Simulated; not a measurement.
All-electron atom: the californium ion Cf44+ in [Kr] 4d10 4f8. All-electron calculation, non-relativistic Kohn-Sham, LB94 model potential, spin-polarised, spherical densities, point nucleus; open shells are filled with parallel spins first (spin-orbit coupling, left out, can overturn this in heavy ions); relativity is left out, which matters for an element this heavy. Program: a radial shooting solver on a logarithmic mesh with Libxc functionals.

Normalised radial functions P(r) = r R(r), r in bohr:

```
   r/bohr * 4s down, o 4d up, + 4d down (the largest magnitude, 2.12, reaches the edge; | marks zero, & curves that meet)
 0.001936                             &  *
 0.002183                             &   *
 0.002461                             &   *
 0.002775                             &    *
 0.003129                             &    *
 0.003528                             &    *
 0.003977                             &     *
 0.004485                             &     *
 0.005056                             &     *
 0.005701                             &      *
 0.006428                             &      *
 0.007247                             &      *
 0.008171                             &      *
 0.009213                             &      *
  0.01039                             &     *
  0.01171                             &     *
  0.01321                             |&   *
  0.01489                             |&  *
  0.01679                             |&*
  0.01893                             |*&
  0.02134                            *| &
  0.02426                         *   |  &
  0.02735                       *     |   &
  0.03083                     *       |    &
  0.03477                   *         |     &
   0.0392                  *          |      &
   0.0442                  *          |        &
  0.04983                  *          |          &
  0.05618                    *        |            &
  0.06335                        *    |             &
  0.07142                            *|               &
  0.08053                             |   *           &
   0.0908                             |        *      &
   0.1024                             |             *&
   0.1154                             |           &   *
   0.1301                             |       &       *
   0.1467                             | &          *
   0.1654                         &   |      *
   0.1865                  &         *|
   0.2103            &      *         |
   0.2371       &   *                 |
   0.2674    &*                       |
   0.3039  *&                         |
   0.3426   * &                       |
   0.3863      * &                    |
   0.4356           * &               |
   0.4911                 &           |
   0.5537                     &o      |
   0.6243                         &   |
   0.7039                           & |
   0.7936                            &|
   0.8948                             &
    1.009                             &
```

4s down: eigenvalue -2965.9 eV, 3 radial nodes at r = 0.0196, 0.0729, 0.185 bohr, <r> = 0.324 bohr, 90 % of the charge inside 0.458 bohr. 4d up: eigenvalue -2576.0 eV, 1 radial node at r = 0.153 bohr, <r> = 0.310 bohr, 90 % of the charge inside 0.452 bohr. 4d down: eigenvalue -2563.8 eV, 1 radial node at r = 0.153 bohr, <r> = 0.310 bohr, 90 % of the charge inside 0.452 bohr.

Time and hardware: the run behind this needed 0.21 s of wall time on one thread (processor not recorded).
